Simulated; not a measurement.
**Nudged elastic band run: H₅OSn**

Input file:

```yaml
crystal:
  periodic: [false, false, false]
  atoms:
    - { symbol: Sn, position_ang: [0.060951, 0.007942, -0.346841] }
    - { symbol: H, position_ang: [0.216896, 0.164459, 1.350418] }
    - { symbol: H, position_ang: [1.568982, -0.044033, -1.131381] }
    - { symbol: H, position_ang: [-0.952236, 1.236933, -0.970092] }
    - { symbol: O, position_ang: [-0.751855, -1.742174, -0.746776] }
    - { symbol: H, position_ang: [-1.606502, -1.934798, -0.394216] }
    - { symbol: H, position_ang: [-0.015935, 0.067071, 5.487088] }
magnetization:
  spin_polarized: true
  initial_magnetization: 1
basis:
  gaussian: { orbitals: def2-SVP }
hamiltonian:
  xc: hf
neb:
  order_check: false
  images: 7
  f_tol: 0.03
  max_iterations: 60
  final_atoms:
    - { symbol: Sn, position_ang: [0.04283139, -0.00103507, -0.81315658] }
    - { symbol: H, position_ang: [0.33277555, 0.23128498, 4.14520066] }
    - { symbol: H, position_ang: [1.49915237, -0.1058777, -1.71124048] }
    - { symbol: H, position_ang: [-1.03007102, 1.17155366, -1.48447177] }
    - { symbol: O, position_ang: [-0.77310508, -1.78477022, -1.05052106] }
    - { symbol: H, position_ang: [-1.62997383, -1.93799217, -0.68383099] }
    - { symbol: H, position_ang: [0.07869163, 0.18223653, 4.84622022] }
  initial_path:
    images:
      - { positions_ang: [[0.060951, 0.007942, -0.346841], [0.216896, 0.164459, 1.350418], [1.568982, -0.044033, -1.131381], [-0.952236, 1.236933, -0.970092], [-0.751855, -1.742174, -0.746776], [-1.606502, -1.934798, -0.394216], [-0.015935, 0.067071, 5.487088]] }
      - { positions_ang: [[0.04486086, 0.00566919, -0.26071266], [0.16478297, 0.12473531, 1.50971994], [1.58521322, -0.03298828, -0.99641037], [-0.92147327, 1.28146529, -0.87296905], [-0.79571106, -1.70777235, -0.72111459], [-1.54896099, -1.96821312, -0.26253009], [-0.00841072, 0.05250397, 4.85221681]] }
      - { positions_ang: [[0.02877073, 0.00339639, -0.17458431], [0.11266994, 0.08501161, 1.66902187], [1.60144444, -0.02194356, -0.86143973], [-0.89071055, 1.32599758, -0.7758461], [-0.83956713, -1.67337071, -0.69545318], [-1.49141999, -2.00162824, -0.13084418], [-0.00088644, 0.03793694, 4.21734563]] }
      - { positions_ang: [[0.01268059, 0.00112358, -0.08845597], [0.06055691, 0.04528792, 1.82832381], [1.61767566, -0.01089885, -0.7264691], [-0.85994782, 1.37052986, -0.67872314], [-0.88342319, -1.63896906, -0.66979177], [-1.43387898, -2.03504335, 0.00084172], [0.00663783, 0.0233699, 3.58247444]] }
      - { positions_ang: [[-0.00340954, -0.00114923, -0.00232762], [0.00844388, 0.00556422, 1.98762575], [1.63390688, 0.00014587, -0.59149846], [-0.8291851, 1.41506215, -0.58160019], [-0.92727925, -1.60456742, -0.64413036], [-1.37633797, -2.06845847, 0.13252763], [0.01416211, 0.00880287, 2.94760326]] }
      - { positions_ang: [[0.00815069, -0.00112069, -0.20503486], [0.0895268, 0.06199441, 2.52701948], [1.60021825, -0.02636002, -0.87143396], [-0.87940658, 1.35418503, -0.80731809], [-0.88873571, -1.64961812, -0.74572804], [-1.43974694, -2.03584189, -0.07156202], [0.03029449, 0.05216128, 3.4222575]] }
      - { positions_ang: [[0.01971092, -0.00109215, -0.4077421], [0.17060972, 0.1184246, 3.06641321], [1.56652962, -0.05286592, -1.15136947], [-0.92962806, 1.2933079, -1.03303598], [-0.85019217, -1.69466882, -0.84732571], [-1.5031559, -2.00322532, -0.27565168], [0.04642687, 0.0955197, 3.89691174]] }
      - { positions_ang: [[0.03127116, -0.00106361, -0.61044934], [0.25169264, 0.17485479, 3.60580693], [1.53284099, -0.07937181, -1.43130497], [-0.97984954, 1.23243078, -1.25875388], [-0.81164863, -1.73971952, -0.94892339], [-1.56656486, -1.97060874, -0.47974133], [0.06255925, 0.13887811, 4.37156598]] }
      - { positions_ang: [[0.04283139, -0.00103507, -0.81315658], [0.33277555, 0.23128498, 4.14520066], [1.49915237, -0.1058777, -1.71124048], [-1.03007102, 1.17155366, -1.48447177], [-0.77310508, -1.78477022, -1.05052106], [-1.62997383, -1.93799217, -0.68383099], [0.07869163, 0.18223653, 4.84622022]] }
```

Launched with:

```bash
$ dft run input.yaml --threads 1 --pin off --max-ram 2048MiB --backend cpu --events-out ev --progress --plain --runs-dir out
```

Output, in part (warnings, iteration lines, the closing report on the highest movable image, with atoms numbered from 0):

```
NEB end point (image 0): max|allowed force component| = 2.299e-2 eV/Å (the criterion of neb.relax_end_points is 1.000e-2)
NEB end point (image 8): max|allowed force component| = 1.329e-2 eV/Å (the criterion of neb.relax_end_points is 1.000e-2)
NEB iter   1: max|band force component| = 3.763e0 eV/Å  barrier→ = 0.4146 eV  barrier← = 1.3472 eV  Δτ_max = 0.2000 Å  (472 SCF iters)
NEB iter   2: max|band force component| = 3.996e0 eV/Å  barrier→ = 0.4828 eV  barrier← = 1.4155 eV  Δτ_max = 0.0999 Å  (256 SCF iters)
NEB iter   3: max|band force component| = 1.170e0 eV/Å  barrier→ = 0.1706 eV  barrier← = 1.1033 eV  Δτ_max = 0.1056 Å  (235 SCF iters)
NEB iter   4: max|band force component| = 3.128e-1 eV/Å  barrier→ = 0.1861 eV  barrier← = 1.1188 eV  CI = image 3  Δτ_max = 0.2000 Å  (253 SCF iters)
NEB iter   5: max|band force component| = 7.151e-1 eV/Å  barrier→ = 0.2469 eV  barrier← = 1.1796 eV  CI = image 3  Δτ_max = 0.0914 Å  (251 SCF iters)
NEB iter   6: max|band force component| = 4.809e-1 eV/Å  barrier→ = 0.2628 eV  barrier← = 1.1955 eV  CI = image 3  Δτ_max = 0.1009 Å  (253 SCF iters)
NEB iter   7: max|band force component| = 6.040e-1 eV/Å  barrier→ = 0.3082 eV  barrier← = 1.2409 eV  CI = image 3  Δτ_max = 0.1155 Å  (247 SCF iters)
NEB iter   8: max|band force component| = 6.761e-1 eV/Å  barrier→ = 0.3535 eV  barrier← = 1.2862 eV  CI = image 3  Δτ_max = 0.1923 Å  (253 SCF iters)
NEB iter   9: max|band force component| = 4.708e-1 eV/Å  barrier→ = 0.4091 eV  barrier← = 1.3418 eV  CI = image 3  Δτ_max = 0.2000 Å  (277 SCF iters)
NEB iter  10: max|band force component| = 9.270e-1 eV/Å  barrier→ = 0.4333 eV  barrier← = 1.3660 eV  CI = image 3  Δτ_max = 0.1002 Å  (262 SCF iters)
NEB iter  11: max|band force component| = 1.062e0 eV/Å  barrier→ = 0.4133 eV  barrier← = 1.3460 eV  CI = image 3  Δτ_max = 0.0502 Å  (282 SCF iters)
NEB iter  12: max|band force component| = 6.512e-1 eV/Å  barrier→ = 0.4046 eV  barrier← = 1.3372 eV  CI = image 3  Δτ_max = 0.0509 Å  (269 SCF iters)
NEB iter  13: max|band force component| = 8.565e-1 eV/Å  barrier→ = 0.3996 eV  barrier← = 1.3323 eV  CI = image 3  Δτ_max = 0.0251 Å  (265 SCF iters)
NEB iter  14: max|band force component| = 1.552e-1 eV/Å  barrier→ = 0.3983 eV  barrier← = 1.3309 eV  CI = image 3  Δτ_max = 0.0500 Å  (252 SCF iters)
NEB iter  15: max|band force component| = 1.878e-1 eV/Å  barrier→ = 0.3965 eV  barrier← = 1.3292 eV  CI = image 3  Δτ_max = 0.0250 Å  (253 SCF iters)
NEB iter  16: max|band force component| = 4.642e-2 eV/Å  barrier→ = 0.3955 eV  barrier← = 1.3282 eV  CI = image 3  Δτ_max = 0.0500 Å  (258 SCF iters)
NEB iter  17: max|band force component| = 6.279e-1 eV/Å  barrier→ = 0.3939 eV  barrier← = 1.3266 eV  CI = image 3  Δτ_max = 0.0251 Å  (257 SCF iters)
NEB iter  18: max|band force component| = 1.672e-1 eV/Å  barrier→ = 0.3930 eV  barrier← = 1.3257 eV  CI = image 3  Δτ_max = 0.0500 Å  (266 SCF iters)
NEB iter  19: max|band force component| = 9.040e-2 eV/Å  barrier→ = 0.3916 eV  barrier← = 1.3243 eV  CI = image 3  Δτ_max = 0.0501 Å  (260 SCF iters)
NEB iter  20: max|band force component| = 4.572e-2 eV/Å  barrier→ = 0.3906 eV  barrier← = 1.3233 eV  CI = image 3  Δτ_max = 0.0500 Å  (262 SCF iters)
NEB iter  21: max|band force component| = 3.690e-2 eV/Å  barrier→ = 0.3903 eV  barrier← = 1.3230 eV  CI = image 3  Δτ_max = 0.0500 Å  (260 SCF iters)
NEB iter  22: max|band force component| = 4.220e-2 eV/Å  barrier→ = 0.3903 eV  barrier← = 1.3230 eV  CI = image 3  Δτ_max = 0.0250 Å  (274 SCF iters)
NEB iter  23: max|band force component| = 2.868e-2 eV/Å  barrier→ = 0.3902 eV  barrier← = 1.3229 eV  CI = image 3  Δτ_max = 0.0000 Å  (629 SCF iters)
Total energy: -7916.82369753 eV, -290.9379046685 hartree
Atom 0 at    -0.048687     0.052365     0.086635 Å, force    -0.006492    -0.000914    -0.000599 eV/Å
Atom 1 at    -0.003194     0.095493     1.913521 Å, force     0.001508     0.000173    -0.004291 eV/Å
Atom 2 at     1.521356    -0.222802    -0.542781 Å, force    -0.000366    -0.000157    -0.000078 eV/Å
Atom 3 at    -0.777265     1.445570    -0.569445 Å, force     0.000155    -0.000186    -0.000671 eV/Å
Atom 4 at    -1.224379    -1.423061    -0.486148 Å, force     0.012633     0.003148     0.006474 eV/Å
Atom 5 at    -0.968348    -2.308358    -0.279819 Å, force    -0.006989    -0.002191    -0.004384 eV/Å
Atom 6 at     0.020818     0.116194     3.126237 Å, force    -0.000449     0.000128     0.003550 eV/Å
Dipole moment:     0.337344     0.012510     0.110378 e Å
```

It converged. A vibrational analysis at the climbing image gives one clearly imaginary mode, 1641i cm⁻¹: a first-order saddle point.

Final band (atoms are numbered from 1 in the order of the input):

```csv
image,path coordinate (Å),energy (eV),Sn1–H2 (Å),H2–H7 (Å)
0,0.00,0.00,1.71,4.14
1,1.03,0.01,1.71,3.09
2,2.05,0.03,1.71,2.43
3,3.08,0.39,1.83,1.21
4,3.90,-0.72,2.72,0.75
5,4.72,-0.90,3.39,0.75
6,5.54,-0.90,3.75,0.75
7,6.36,-0.93,4.27,0.75
8,7.18,-0.93,4.97,0.75
```

The run took 3.4 min on 1 thread of Arm Neoverse V1, with other jobs on the host, peak memory 0.14 GiB.
